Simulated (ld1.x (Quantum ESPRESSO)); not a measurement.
PBE PAW dataset for hafnium, scalar-relativistic all-electron reference.

* Element: hafnium
* Generator: ld1.x (Quantum ESPRESSO) 7.5
* Type: PAW
* Functional: PBE
* Relativity: scalar-relativistic
* Frozen core: [Kr] 4d10 4f14
* Valence charge: 12
* Reference configuration: 5s2 5p6 5d2.5 6s1.5 6p0
* Partial waves: 5s (bound): rcut 1.45, rcutus 1.60 bohr; 6s (bound): rcut 1.45, rcutus 1.60 bohr; 5p (bound): rcut 1.75, rcutus 2.35 bohr; 6p (bound, empty): rcut 1.75, rcutus 2.35 bohr; 5d (bound): rcut 1.70, rcutus 1.90 bohr; 5d channel at 2.75 Ry: rcut 1.70, rcutus 1.90 bohr
* Local potential: all-electron potential smoothed inside 1.75 bohr (lloc = -1)
* Core correction: Bessel-smoothed model core, default radius (core density twice the valence density)
* Augmentation charge: BESSEL, radius 1.05 bohr

All-electron outer shells of the reference configuration (PBE, scalar-relativistic, ld1.x):

```tsv
shell	level (eV)	outermost node (bohr)	outermost maximum (bohr)
4d	-205.93	0.23	0.47
5s	-66.26	0.55	1.01
5p	-34.88	0.60	1.16
4f	-16.09	–	0.45
6s	-4.90	1.37	2.93
5d	-2.30	0.67	1.71
6p	-1.32	1.67	4.15
```

Q: Is the overlap operator S = 1 + Σ q|β⟩⟨β| positive definite (Bessel basis up to 400 Ry)?

A: No: its lowest eigenvalue is -6.829, in the d channel, so the generalised eigenproblem breaks down once the basis is large enough.

Its largest configuration-test error is -51 meV (5s2 5p6 5d2 6s1 6p0). Test run stopped at test 6 of 7 (negative rho).

The ghost test of this file was not conclusive. Its overlap operator is not positive definite in a basis up to 400 Ry (lowest eigenvalue p -0.32, d -6.83), so the file is unfit for use: the generalised eigenproblem breaks down once the basis is large enough, and its test numbers describe a broken file.

Timing: the calculation behind this took 3.1 s of wall time on one thread (processor not recorded).
